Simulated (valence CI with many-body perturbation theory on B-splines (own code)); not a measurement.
# Energy levels of Rf40+

Computed by relativistic CI+MBPT: four valence electrons over a frozen Dirac-Fock core [Kr] 4d10 4f14, radial functions for each j: 9 s, 9 p, 8 d, 6 f, 3 g, 1 h, with the one-electron correlation potential Σ1 (screened to all orders), the two-electron term Σ2, the three-electron term Σ3, Breit, model QED; selected single and double excitations, second order for the rest, scaled by the run's own slope (own B-spline code, finite nucleus).

No measured spectrum was set against this ion. As an estimate, large intervals hold to a few tenths of a per cent, small ones and those within an open d or f shell to about a per cent. The list stops below the first excitations out of the core. The start configuration was taken from a lighter ion of the sequence.

Levels 1 to 5 of 5, with energies above the lowest level, (5s^2 5p1/2^2) J=0. "Leading %" is the weight of the configuration and term that name the level; weights of strongly mixed levels are sums over their largest components and can fall short, so below about 35 % the name and the second component can differ from the true leading terms, or belong to a minority configuration. In the jj column 3d3/2^4 stands for four electrons in 3d with j = 3/2. Lifetimes count E1, E2, E3, M1 and M2 decay at the calculated energies, and are blank where another channel may lead or the interval is too uncertain; long ones can be off by a factor of two.

```csv
No.,Configuration,Term,J,E (cm⁻¹),Leading %,Leading jj,Lifetime
1,5s²5p²,³P,0,0,68,5s^2 5p1/2^2 (100 %),
2,5s²5p²,³P,1,1281100,100,5s^2 5p1/2 5p3/2 (100 %),43.2 ns
3,5s²5p²,¹D,2,1306700,65,5s^2 5p1/2 5p3/2 (100 %),184 ns
4,5s5p³,³P°,2,2033200,48,5s 5p1/2^2 5p3/2 (98 %),27.8 ps
5,5s5p³,³D°,1,2118700,31,5s 5p1/2^2 5p3/2 (97 %),805 fs
```

The ionisation energy to 5s²5p ²P°1/2 of the next ion comes out as 1662.1 eV. All 5 levels together are meant to be complete up to 2392100 cm⁻¹.

The run behind this took 92 s on one thread of Arm Neoverse V1. The host was shared with other jobs.
